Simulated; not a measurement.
A set of 12 reactions (redistribution), with CCSD(T)/CBS values in kJ/mol:

```json
{"reaction": "`O[SiH2][GaH][Br]` + `CB(N)O[SiH3]` → `[SiH3][O][GaH][Br]` + `CB(N)[SiH2]O`", "ΔE": "75.6"}
{"reaction": "`[AlH2][CH2][SiH2][SiH3]` + `C[SiH](Cl)[SbH2]` → `C[SiH]([AlH2])[SbH2]` + `[SiH3][SiH2]CCl`", "ΔE": "170.7"}
{"reaction": "`O[SiH]([SiH3])[SiH3]` + `O[SiH2][SiH2]S` → `O[SiH]([SiH3])[SiH2]S` + `O[SiH2][SiH3]`", "ΔE": "-1.2"}
{"reaction": "`[CH3][In]([CH3])[O][SiH3]` + `[OH][Sn]([F])([F])[F]` → `[CH3][InH][O][SiH3]` + `C[O][Sn]([F])([F])[F]`", "ΔE": "92.0"}
{"reaction": "`C[SiH](Cl)[SiH2]F` + `FC[SiH2]S` → `C[SiH](S)Cl` + `FC[SiH2][SiH2]F`", "ΔE": "-6.5"}
{"reaction": "`O[SiH2][SiH](O)O` + `[OH][GaH][O][SiH3]` → `O[SiH2][GaH][OH]` + `O[SiH](O)O[SiH3]`", "ΔE": "-87.9"}
{"reaction": "`O[SiH2][GeH2][OH]` + `C=C[SiH2][NH][GeH3]` → `C=C[SiH2]N[SiH2]O` + `[OH][GeH2][GeH3]`", "ΔE": "-94.2"}
{"reaction": "`O[SiH2][GeH2][OH]` + `[SiH3]C[AsH2]` → `[OH][GeH2][CH2][SiH3]` + `O[SiH2][AsH2]`", "ΔE": "-53.5"}
{"reaction": "`C[NH][Ti]([F])([F])[Cl]` + `C#CC[TeH]` → `C#[C][Ti]([F])([F])[Cl]` + `CNC[TeH]`", "ΔE": "117.3"}
{"reaction": "`C[B]([GaH2])BF` + `C=C([SiH3])[SeH]` → `C=C([SeH])BF` + `C[B]([SiH3])[GaH2]`", "ΔE": "-32.4"}
{"reaction": "`O[SiH2][GeH2][OH]` + `FC([SiH3])S` → `O[SiH2][GeH2][F]` + `OC([SiH3])S`", "ΔE": "-27.4"}
{"reaction": "`C[SiH](S)Br` + `[SiH3][O][GeH2][Cl]` → `C[SiH](Cl)Br` + `[SiH3][O][GeH2][SH]`", "ΔE": "-12.7"}
```

Calculated with an electronic-structure code (gas phase, PBE0-D4/def2-TZVP geometries, no zero-point term in ΔE). CCSD(T)/CBS is the MP2 limit (def2-TZVPP, def2-QZVPP) plus CCSD(T) − MP2 in def2-TZVPP, frozen cores. Functionals use def2-TZVPP. B3LYP here is the variant with VWN-RPA as its local correlation; programs differ in this. def2 core potentials past Kr. For As, Br, Ga, Ge, In, Sb, Se, Sn, Te, Ti outer-core shells are correlated without core-valence functions, which leaves a few kJ/mol of doubt a bond. Scalar relativity is left out up to krypton. Each species was taken in one conformer, which may not be the lowest.

Question: Give the mean, mean absolute and largest difference (level minus CCSD(T)/CBS, kJ/mol) for: PBE-D4, PBE0-D4, ωB97X-V, B2PLYP, PBE, r2SCAN, PBE0, B3LYP, MP2/def2-TZVPP, CCSD(T)/def2-TZVPP, HF/def2-QZVPP, HF/CBS(def2), MP2/CBS(def2), CCSD/CBS(def2). (Estimate.)

Answer: Computed: 
```csv
level,mean,mean absolute,largest
PBE-D4,-0.9,4.4,-18.0
PBE0-D4,-0.2,3.0,-8.3
ωB97X-V,0.2,2.6,-12.2
B2PLYP,0.5,1.6,-5.7
PBE,-0.6,5.1,-20.8
r2SCAN,-0.8,1.9,-6.8
PBE0,-0.1,3.4,-10.6
B3LYP,0.4,3.6,-11.3
MP2/def2-TZVPP,1.3,3.2,9.8
CCSD(T)/def2-TZVPP,-0.5,2.1,-5.4
HF/def2-QZVPP,0.7,6.7,-23.1
HF/CBS(def2),0.7,6.7,-23.1
MP2/CBS(def2),1.8,3.9,12.0
CCSD/CBS(def2),0.5,1.2,3.5
```

The largest T1 diagnostic in the set is 0.023, for `C#[C][Ti]([F])([F])[Cl]` (customary mark 0.02).

CCSD(T)/CBS is a level of theory with its own doubt, and the functionals carry their triple-zeta basis error, so these figures describe this set and don't rank the functionals.

Wall times of runs on species here (6 to 15 atoms): PBE-D4/def2-TZVPP single point (46 runs), 1.1 to 7 s each on 2 to 4 threads, plus one NVIDIA H100 GPU for 4 of the runs; PBE0-D4/def2-TZVPP single point (46 runs), 1.3 to 8 s each on 2 to 4 threads, plus one NVIDIA H100 GPU for 4 of the runs; CCSD(T)/def2-QZVPP single point, 14 s on one NVIDIA H100 GPU, with 2 threads; MP2/def2-QZVPP single point (45 runs), 3.9 to 45 s each on 2 to 4 threads, plus one NVIDIA H100 GPU for 5 of the runs; CCSD(T)/def2-TZVPP single point (46 runs), 2.4 s to 9 min each on 2 to 4 threads, plus one NVIDIA H100 GPU for 7 of the runs; PBE0-D4/def2-TZVP vibrational analysis (40 runs), 47 s to 4.5 min each on 2 to 4 threads, plus one NVIDIA H100 GPU for 6 of the runs. They ran on various AMD EPYC, Arm Neoverse and Intel Xeon processors (where recorded). Some hosts and some GPUs were shared with other jobs. The program was a development build.
